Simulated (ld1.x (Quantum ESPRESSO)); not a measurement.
## Pseudopotential generation for Rn (Z = 86): TM, PBE, scalar-relativistic.

Rn, norm-conserving Troullier–Martins (Kleinman–Bylander form), made with ld1.x (Quantum ESPRESSO) 7.5 (PBE, scalar-relativistic). Core [Xe] 4f14 5d10, reference 6s2 6p6. Waves: 6p (bound): rc 1.75 bohr; 6d channel at 0.05 Ry: rc 1.75 bohr; 6s (bound): rc 1.60 bohr. Local part: the s channel. Core correction: Bessel-smoothed model core inside 1.25 bohr.

All-electron outer shells of the reference configuration (PBE, scalar-relativistic, ld1.x):

```json
{"shell": "5p", "level (eV)": "-127.78", "outermost node (bohr)": "0.45", "outermost maximum (bohr)": "0.81"}
{"shell": "5d", "level (eV)": "-46.27", "outermost node (bohr)": "0.48", "outermost maximum (bohr)": "0.94"}
{"shell": "6s", "level (eV)": "-21.88", "outermost node (bohr)": "0.90", "outermost maximum (bohr)": "1.64"}
{"shell": "6p", "level (eV)": "-7.71", "outermost node (bohr)": "1.04", "outermost maximum (bohr)": "2.06"}
```

Results:

* Cutoffs needed: 50 Ry and 90 Ry (the cutoffs (Ry, on a coarse ladder) from which the occupation-weighted sum of valence levels, in a spherical-Bessel basis at the reference potential, stays within 10 and 1 mRy of its value at 400 Ry)
* Ghost test: ghost state, extra bound levels that the all-electron valence spectrum of the same l lacks: d at -65.9 eV; a true bound ghost makes a file unfit for plane-wave use (spherical-Bessel basis up to 400 Ry, 20 bohr box)
* Largest excitation error: -204 meV (all-electron minus pseudo) for 6s2 6p2, out of 6 test configurations

Generation and tests took about 1.8 s on one core of a shared server CPU.
